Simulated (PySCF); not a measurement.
C2H4F2Si, SMILES [SiH2](C(=C)F)F. Atoms are numbered in the order given.

```xyz
9

C     -1.3898    -1.1948     0.0000
C     -0.0982    -0.8665     0.0000
F      0.8587    -1.8282     0.0000
Si     0.5999     0.8777     0.0000
F     -0.6839     1.8813     0.0000
H     -2.1424    -0.4044     0.0000
H     -1.7140    -2.2394     0.0000
H      1.4066     1.1228    -1.2220
H      1.4066     1.1228     1.2220
```

Geometry: B3LYP-D3(BJ)/def2-SVP. The structure was generated by enumeration, and PubChem lists no compound with its InChIKey, so it may never have been made. Other conformers were not sampled.

All values below come from PBE/def2-TZVP run with PySCF.

ESP charges are fitted to the potential on shells at 1.4 to 2.0 van der Waals radii. Atomic charges (e):

| atom | IAO | ESP fit | Mulliken | Löwdin | meta-Löwdin |
|---|---|---|---|---|---|
| C1 | -0.35 | -0.54 | -0.30 | -0.20 | -0.29 |
| C2 | -0.01 | 0.20 | 0.10 | ? | 0.04 |
| F3 | -0.26 | -0.16 | -0.16 | 0.19 | -0.25 |
| Si4 | 1.04 | 0.35 | 0.43 | ? | 0.89 |
| F5 | -0.52 | -0.22 | -0.29 | ? | -0.48 |
| H6 | 0.18 | 0.21 | 0.15 | 0.14 | 0.15 |
| H7 | 0.17 | 0.23 | 0.13 | 0.13 | 0.14 |
| H8 | -0.13 | -0.04 | -0.03 | -0.03 | -0.09 |
| H9 | -0.13 | -0.04 | -0.03 | -0.03 | -0.09 |

What belongs in the gaps? (The exact figures need the calculation; the answer reports its results.)


- C2, Löwdin: -0.43
- Si4, Löwdin: 0.23
- F5, Löwdin: 0.00

Give the Mayer and Wiberg (Löwdin basis) orders of the bonds. (An estimate is asked for; the answer gives what the named calculation found.)


| bond | Mayer | Wiberg |
|---|---|---|
| C1–C2 | 1.83 | 2.15 |
| C2–F3 | 1.02 | 1.71 |
| C2–Si4 | 1.00 | 1.07 |
| Si4–F5 | 1.11 | 1.71 |
| C1–H6 | 0.93 | 0.87 |
| C1–H7 | 0.93 | 0.88 |
| Si4–H8 | 0.92 | 0.93 |
| Si4–H9 | 0.92 | 0.93 |
